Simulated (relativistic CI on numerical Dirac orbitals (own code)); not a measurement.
No¹¹⁺: what numerical and physical settings do to a radial Dirac CI calculation

Reference input:

```
atom No  Z=102  charge=11  electrons=91
nucleus A=259  rms_radius_fm=5.8989
hamiltonian dirac-coulomb  breit=on  qed=on  c_scale=1
orbitals kli  potential=per-configuration
slater_scale 1
correlation none
mixing on
grid step=0.0125 r_max=27
scf mixing=0.4 start=green max_iterations=150 tolerance=2e-08 node_fill=0.05
configurations
  [Rn] 5f5
  [Rn] 5f4 7s
  [Rn] 5f3 7s2
end
```

Computed lowest total energy -36611.76871 Ha, first excitation 13913.4 cm⁻¹, 35 SCF steps. Runs with settings changed; * marks those that are bad on purpose:

```
                                                    Changed        Outcome  Lowest level    ΔE (Ha)  First excitation (cm⁻¹)  SCF steps                          Message
SCF mixing 0.05, Slater scale 0.5, nuclear radius 7.6686 fm      converged   5f5 4G°_5/2       20.9                  19199.9         45                                 
              grid step 0.006, end of the grid at 81.0 bohr      converged   5f5 6H°_5/2  -0.000301                  13913.4         35                                 
                                            grid step 0.006      converged   5f5 6H°_5/2  -0.000301                  13913.4         35                                 
                   SCF tolerance 0.0001, iteration limit 30      converged   5f5 6H°_5/2   1.24e-05                  13913.0         24                                 
                             end of the grid at 2.16 bohr *  not converged                                                           12          orbital 4f5/2 not found
                               configuration list: repeat *        refused                                                            0  a configuration is listed twice
```
